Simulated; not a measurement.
The numbers below are computed, except where a source is named.
Ionisation of neutral dubnium, [Rn] 5f14 6d3 7s2, to Db+, [Rn] 5f14 6d2 7s2, under several functionals. Dirac Kohn-Sham, spin-unpolarised, spherical densities, finite nucleus; open shells fill j = l - 1/2 first; a radial shooting solver on a logarithmic mesh with Libxc functionals.

functional	E(Db) (hartree)	Exc (hartree)	IE (eV)	-e(HOMO) (eV)	<r> HOMO (bohr)	IE error (eV)
AM05	-39701.3474	-599.1545	7.068	3.205	2.453	+0.268
XLYP	-39722.5890	-620.5587	6.956	3.115	2.479	+0.156
BP86	-39722.7827	-620.7671	7.209	3.356	2.461	+0.409
LDA (Slater exchange, Perdew-Wang correlation)	-39700.2225	-598.0178	7.317	3.432	2.449	+0.517
PBE	-39719.2598	-617.2147	7.053	3.213	2.467	+0.253
BLYP	-39720.8335	-618.7883	6.937	3.092	2.475	+0.137
exchange-only LDA	-39688.7504	-586.4335	6.156	2.390	2.508	-0.644
OLYP	-39731.0862	-629.3523	6.860	3.009	2.455	+0.060
exchange-only PBE	-39712.4889	-610.3668	6.184	2.456	2.534	-0.616

NIST Atomic Spectra Database: 6.8 eV (theoretical). Closest: OLYP. The Delta-SCF values span 1.16 eV, the total energies 42.34 hartree. The highest occupied level is 6d3/2. Spin polarisation and multiplet splitting are left out, so open shells lie too high by an amount that depends on their filling.

Beside tabulated values, note that spin-unpolarised runs miss the spin-polarisation part of the exchange energy of open shells.

Timing: 18 timed runs behind this took 0.19 to 0.21 s of wall time each (median 0.2 s), on one thread (processor not recorded).
